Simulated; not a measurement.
Reaction (redistribution): `BO[SiH2]S` + `[NH2][GeH2][CH2][SiH3]` → `B[CH2][GeH2][NH2]` + `[SiH3]O[SiH2]S`

Gas-phase electronic energies from the program, PBE0-D4/def2-TZVP geometries. CCSD(T)/CBS adds triple-zeta CCSD(T) − MP2 to the extrapolated MP2 energy (def2 sets, frozen cores). Functionals use def2-TZVPP. B3LYP here is the variant with VWN-RPA as its local correlation; programs differ in this. For Ge outer-core shells are correlated without core-valence functions, which leaves a few kJ/mol of doubt a bond. Scalar relativity is left out up to krypton. One conformer a species, not always the lowest.

| level | ΔE (kJ/mol) | difference from CCSD(T)/CBS |
| --- | --- | --- |
| PBE-D4 | 17.5 | 5.5 |
| PBE0-D4 | 15.3 | 3.3 |
| B3LYP-D4 | 13.8 | 1.8 |
| ωB97X-V | 15.3 | 3.3 |
| ωB97M-V | 14.6 | 2.6 |
| B2PLYP | 12.9 | 0.9 |
| PBE | 17.1 | 5.1 |
| B3LYP | 13.3 | 1.3 |
| HF/def2-TZVPP | 9.6 | -2.4 |
| MP2/def2-TZVPP | 11.8 | -0.2 |
| CCSD(T)/def2-TZVPP | 14.4 | 2.4 |
| HF/def2-QZVPP | 8.4 | -3.6 |
| MP2/def2-QZVPP | 10.0 | -2.0 |
| SCS-MP2/def2-QZVPP | 10.1 | -1.9 |
| HF/CBS(def2) | 8.2 | -3.8 |
| CCSD/CBS(def2) | 10.9 | -1.1 |
| CCSD(T)/CBS | 12.0 | 0 |

Largest T1 diagnostic among the species: 0.013.

CCSD(T)/CBS has its own doubt, a few kJ/mol and more with outer-core shells, so smaller differences from it don't rank the levels.

Wall-clock times of runs on species here (9 to 13 atoms): PBE-D4/def2-TZVPP single point (4 runs), 2.7 to 3.7 s each; CCSD(T)/def2-TZVPP single point (4 runs), 72 s to 5.2 min each. They ran on 2 to 4 threads of various Arm Neoverse and Intel Xeon processors. The hosts were shared, and the program was a development build.
